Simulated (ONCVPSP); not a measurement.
Cutoff test, Si, ONCV

ONCVPSP 4.0.1 input, shortened (lines: element, Z, core and valence counts, functional; n l f; lmax; l rc ep ncon nbas qcut; lloc lpopt rc5 dvloc0; l nproj debl; icmod fcfact rcfact), PBE, scalar-relativistic:

```
  Si 14.00    3    2        4      upf
    1    0    2.00
    2    0    2.00
    2    1    6.00
    3    0    2.00
    3    1    2.00
    2
    0    1.85    0.00    5    8    4.00
    1    2.40    0.00    5   10    3.50
    2    2.55    0.28    4    9    4.00
    4    1    1.30    0.00
    0    3    3.50
    1    2    3.40
    2    3    1.80
    0    0.00    0.00
```

**Question.** For each optimised wave give the share of its norm inside rc, the residual kinetic energy above qcut (Ha) and the cutoffs (Ha) for errors of 10, 1, 0.1 and 0.01 mHa per electron.

**Answer.**

| wave | norm inside rc | residual KE | 10 mHa | 1 mHa | 0.1 mHa | 0.01 mHa |
| --- | --- | --- | --- | --- | --- | --- |
| 3s | 0.399 | 8.1e-04 | 5.1 | 7.8 | 18.9 | 39.0 |
| s projector 2 | 0.131 | 2.9e-02 | 9.1 | 18.7 | 38.5 | 61.7 |
| s projector 3 | 0.136 | 3.6e-01 | 22.3 | 71.2 | 84.7 | 92.2 |
| 3p | 0.439 | 4.2e-05 | 2.1 | 3.1 | 4.2 | 29.9 |
| p projector 2 | 0.184 | 4.7e-03 | 5.8 | 9.4 | 52.6 | 70.3 |
| d projector 1 | 0.187 | 1.1e-04 | 3.8 | 6.2 | 8.4 | 40.7 |
| d projector 2 | 0.272 | 2.5e-02 | 9.6 | 40.6 | 59.0 | 72.2 |
| d projector 3 | 0.235 | 1.8e-01 | 11.9 | 25.1 | 53.4 | 76.0 |

The occupied waves need 7.8 Ha and 19 Ha for 1 and 0.1 mHa. The cutoffs count occupied waves only; projector 3 of the s channel, the hardest unoccupied one, needs 71 Ha at the loose tolerance.

Timing: the ONCVPSP run behind this took 3.9 s on one thread (processor not recorded).
